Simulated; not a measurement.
Basis-set extrapolation for C₃H₅B, SMILES `B1C=CC1` (PBE0-D4/def2-TZVP geometry, frozen core). Multiplicity 1, RHF reference.

```json
{"": "HF", "def2-TZVPP": "-141.185319", "def2-QZVPP": "-141.191645"}
{"": "MP2 correlation", "def2-TZVPP": "-0.584085", "def2-QZVPP": "-0.620743"}
{"": "CCSD(T) correlation", "def2-TZVPP": "-0.643453", "def2-QZVPP": "not run"}
```

Energies in hartree. Use E(X) = E(∞) + A·exp(−7.88·√X) for Hartree–Fock and E(X) = E(∞) + B·X^(−2.97) for correlation, with X = 3 and 4, and add CCSD(T) minus MP2 of the smaller set to the MP2 limit.

Question: What is the CCSD(T) energy at the basis-set limit?

Answer: HF limit: -141.191645 + (-0.006326) × 0.13774 = -141.19252. MP2 limit: -0.620743 + (-0.036658) × 0.74074 = -0.64790. Higher-order term: -0.643453 − (-0.584085) = -0.05937. Total: -141.89979 hartree, 44.6 kcal/mol below CCSD(T)/def2-TZVPP.

Wall-clock times of runs on this molecule (9 atoms): PBE0-D4/def2-TZVPP single point, 2.7 s; PBE0-D4/def2-TZVP vibrational analysis, 1.8 min. They ran on 2 threads of Arm Neoverse V1. The hosts were shared, and the program was a development build.
